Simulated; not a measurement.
Er+, 67 electrons, occupied as [Xe] 4f12 6s1. Calculated with a radial shooting solver on a logarithmic mesh with Libxc functionals: Dirac Kohn-Sham, PBE, spin-unpolarised, spherical densities, finite nucleus; open shells are shared between the two j in proportion to 2j + 1; Fermi nuclear charge, rms radius 5.2516 fm.

Unscreened Slater integrals over Kohn-Sham orbitals (cm^-1). Large and small components are both included.

integral          value
F0(6s1/2,6s1/2)   54493
F0(6s1/2,4f7/2)   70941
G3(6s1/2,4f7/2)  2705.9
F0(6s1/2,4f5/2)   71045
G3(6s1/2,4f5/2)  2576.3
F0(6s1/2,5p3/2)   67747
G1(6s1/2,5p3/2)  5746.1
F0(4f7/2,4f7/2)  250220
F2(4f7/2,4f7/2)  114920
F4(4f7/2,4f7/2)   71385
F6(4f7/2,4f7/2)   51163
F0(4f7/2,4f5/2)  252970
F2(4f7/2,4f5/2)  116390
F4(4f7/2,4f5/2)   72337
G2(4f7/2,4f5/2)  116080
G4(4f7/2,4f5/2)   72155
G6(4f7/2,4f5/2)   51728
F0(4f7/2,5p3/2)  155310
F2(4f7/2,5p3/2)   52037
G2(4f7/2,5p3/2)   28331
G4(4f7/2,5p3/2)   21353
F0(4f5/2,4f5/2)  255780
F2(4f5/2,4f5/2)  117920
F4(4f5/2,4f5/2)   73329
F0(4f5/2,5p3/2)  156070
F2(4f5/2,5p3/2)   51584
G2(4f5/2,5p3/2)   27479
G4(4f5/2,5p3/2)   20821
F0(5p3/2,5p3/2)  129510
F2(5p3/2,5p3/2)   69288

Run time: the run behind this took 0.26 s on one thread (processor not recorded).
